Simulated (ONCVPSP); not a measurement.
**Pseudopotential generation for Cm: ONCV, PBE, scalar-relativistic.**

```
Element                 : Cm (Z = 96)
Generator               : ONCVPSP 4.0.1
Type                    : optimised norm-conserving Vanderbilt (ONCV)
Functional              : PBE
Relativity              : scalar-relativistic
Frozen core             : [Xe] 4f14
Valence charge          : 28
Reference configuration : 5d10 5f7 6s2 6p6 6d1 7s2
Partial waves           : 6s+7s: rc 2.30 bohr, ncon 3, nbas 8, qcut 4.6 1/bohr, 2 projectors; 6p: rc 2.10 bohr, ncon 5, nbas 8, qcut 5.4 1/bohr, 2 projectors, debl 1.5 Ha; 5d+6d: rc 1.35 bohr, ncon 4, nbas 9, qcut 14.2 1/bohr, 2 projectors; 5f: rc 1.45 bohr, ncon 3, nbas 7, qcut 12.8 1/bohr, 2 projectors, debl 1.6 Ha
Local potential         : polynomial inside 0.90 bohr (lpopt 5, dvloc0 2 Ha)
Core correction         : Teter function, fcfact 4, rcfact 1.15
```

Results:

| Quantity | Value |
| --- | --- |
| Cutoffs needed | 58 Ha and 67 Ha (the cutoffs (Ha) at which the residual kinetic energy of the hardest occupied pseudo-wave falls to 1 and 0.1 mHa per electron) |
| Ghost test | ghosts flagged at negative energy: s at -387.0 eV, p at -190.7 eV; GHOST(+) flagged for s at 77.1 eV; a true bound ghost makes a file unfit for plane-wave use |
| Configuration tests | 1 of 4 tests not solved or not reliable |
| rms error of d²Exc/dni dnj | 3.45 mHa without and 2.44 mHa with the model core |

Generation and tests took about 7.4 s on one core of a shared server CPU.
